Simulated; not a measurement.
An input meant for (KBr)2 ring (K2Br2) (charge 0, singlet; atoms displaced at random, 0.08 Å in each coordinate).

```yaml
crystal:
  periodic: [false, false, false]
  atoms:
    - {symbol: K, position_ang: [1.054270, 0.682160, -1.637504]}
    - {symbol: Br, position_ang: [-1.304871, 1.894654, -0.058833]}
    - {symbol: K, position_ang: [-0.707706, -0.626173, 1.643046]}
    - {symbol: Br, position_ang: [1.213288, -1.705903, 0.139643]}
basis:
  gaussian: {orbitals: def2-TZVPD}
hamiltonian: {xc: {name: CAM-B3LYP}}
scf: {lower_state_search: light}
relax: {f_tol: 0.0001, max_steps: 3}
```

```sh
$ dft run in.yaml --threads 4 --pin off --events-out ev --progress --plain --max-ram 3916MiB
```

Output, abridged:

```
Functional definition: CAM-B3LYP
1648 factors; their error is unknown
477 factors; integrals over basis functions are off by at most 7.0e-6 eV
mean field evaluation 1: about -172754.0142 eV, gradient 2.3e1 eV
mean field evaluation 2: about -172755.0363 eV, gradient 2.0e1 eV
mean field evaluation 4: about -172755.8186 eV, gradient 2.2e-1 eV
mean field evaluation 8: about -172756.4248 eV, gradient 3.9e-1 eV
mean field evaluation 16: about -172756.4249 eV, gradient 5.2e-5 eV
mean field -172756.42493455 eV, -6348.6815178340 hartree, gradient 5.2e-5 eV, S^2 0.000000; 0 other end points of the search recorded, 0 dependent functions left out
reference -172756.42507279 eV, -6348.6815229145 hartree; 54, 54 occupied and 132, 132 virtual orbitals, 1648 factors
relax step   1: F+E_penalty+E_count = -172756.42493455 eV  Δ(F+E_penalty+E_count) = +0.000e0 eV  max|allowed force component| = 1.341e0 eV/Å  Δτ_max = 0.0000 Å  (27 SCF iters, accepted)
1648 factors; their error is unknown
477 factors; integrals over basis functions are off by at most 6.6e-6 eV
mean field -172756.70578947 eV, -6348.6918390622 hartree, gradient 2.4e-5 eV, S^2 0.000000; 0 other end points of the search recorded, 0 dependent functions left out
reference -172756.70592939 eV, -6348.6918442042 hartree; 54, 54 occupied and 132, 132 virtual orbitals, 1648 factors
relax step   2: F+E_penalty+E_count = -172756.70578947 eV  Δ(F+E_penalty+E_count) = -2.809e-1 eV  max|allowed force component| = 1.393e-1 eV/Å  Δτ_max = 0.1647 Å  (30 SCF iters, accepted)
1648 factors; their error is unknown
477 factors; integrals over basis functions are off by at most 6.8e-6 eV
mean field -172756.71328732 eV, -6348.6921146028 hartree, gradient 2.5e-5 eV, S^2 0.000000; 0 other end points of the search recorded, 0 dependent functions left out
reference -172756.71342720 eV, -6348.6921197435 hartree; 54, 54 occupied and 132, 132 virtual orbitals, 1648 factors
relax step   3: F+E_penalty+E_count = -172756.71328732 eV  Δ(F+E_penalty+E_count) = -7.498e-3 eV  max|allowed force component| = 5.642e-2 eV/Å  Δτ_max = 0.0501 Å  (32 SCF iters, accepted)
Error: geometry relaxation did not converge after 3 steps: max|allowed force component| = 5.64e-2 eV/Å (threshold 1.0e-4). Raise `relax.max_steps` over both its present limit and 3, loosen `relax.f_tol`, or start from a geometry closer to equilibrium. Where this run's directory can be resumed (`checkpoint.write`), a resume goes on for up to `relax.max_steps` more
```

(1) What is wrong with this run?

Results:

(1) The relaxation is allowed too few steps for its threshold. The SCF steps converged, but the relaxation ran out of steps.

Timing: the calculation behind this (4 atoms in its input) lasted 23 s of wall time on 4 threads of Arm Neoverse V1. The host was shared, so the time is rough. The program was a development build.
